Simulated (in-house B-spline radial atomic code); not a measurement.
Fr. Computed with a B-spline radial atomic code. Model: all-electron spherical atom, spin shells full or empty, radial basis limit, no spin-orbit coupling, Breit or QED, empty-state partial waves extrapolated as (l+1/2)^-4, RPA, G0W0 and static COHSEX of the highest shell as one setting changes (uncorrelated shells keep exact exchange).

Empty levels are discrete states of a finite basis, so the steps are uneven.

Empty minority-spin level lies below the highest occupied level: each spin potential is zero at infinity, spin occupations fixed.

Without the two-electron picture change, core correlation of heavy ions comes too large.

Given: element Fr; charge 0; filled core Rn; hamiltonian one-electron scalar X2C; mean-field start r2SCAN; highest l of empty states 9; nuclear rms radius 5.6951 fm; lowest nl shells left uncorrelated 12; highest mean-field shell 7s up; box radius 40 bohr.

Shell: 7s 1 0 (electrons up and down).

| highest empty level kept (hartree) | RPA correlation energy (hartree) | G0W0 level (eV) | G0W0 minus most complete (meV) | COHSEX level (eV) | linearised minus solved G0W0 (meV) |
| --- | --- | --- | --- | --- | --- |
| 1 | -0.32371 | -4.093 | 129.1 | -4.9506 | -36 |
| 2 | -0.51736 | -4.1525 | 69.6 | -5.0933 | -43.2 |
| 3.5 | -0.6565 | -4.1788 | 43.3 | -5.1694 | -46.7 |
| 6 | -0.79735 | -4.1975 | 24.6 | -5.2259 | -49.3 |
| 10 | ? | ? | ? | ? | ? |
| 18 | -0.95426 | -4.2168 | 5.3 | -5.2883 | -52.2 |
| 30 | -0.99092 | -4.2198 | 2.3 | -5.2983 | -52.7 |
| 60 | -1.0224 | -4.2214 | 0.7 | -5.3047 | -52.9 |
| 120 | -1.0338 | -4.222 | 0.1 | -5.307 | -53 |
| 250 | -1.0349 | -4.222 | 0 | -5.3074 | -53 |
| 600 | ? | ? | ? | ? | ? |
| 2000 | -1.0355 | -4.2221 | 0 | -5.3077 | -53 |

Question: What follows for highest empty level kept = 10?

Answer: RPA correlation energy -0.88988 hartree; G0W0 level -4.21 eV; G0W0 minus most complete 12 meV; COHSEX level -5.266 eV; linearised minus solved G0W0 -51.2 meV.

Question: What follows for highest empty level kept = 600?

Answer: RPA correlation energy -1.0354 hartree; G0W0 level -4.2221 eV; G0W0 minus most complete 0 meV; COHSEX level -5.3076 eV; linearised minus solved G0W0 -53 meV.

Time and hardware: 12 timed runs behind this took 3.3 to 4.7 s of wall time each (median 4.2 s), on one thread of Arm Neoverse N1. The hosts were shared, so the times are rough.
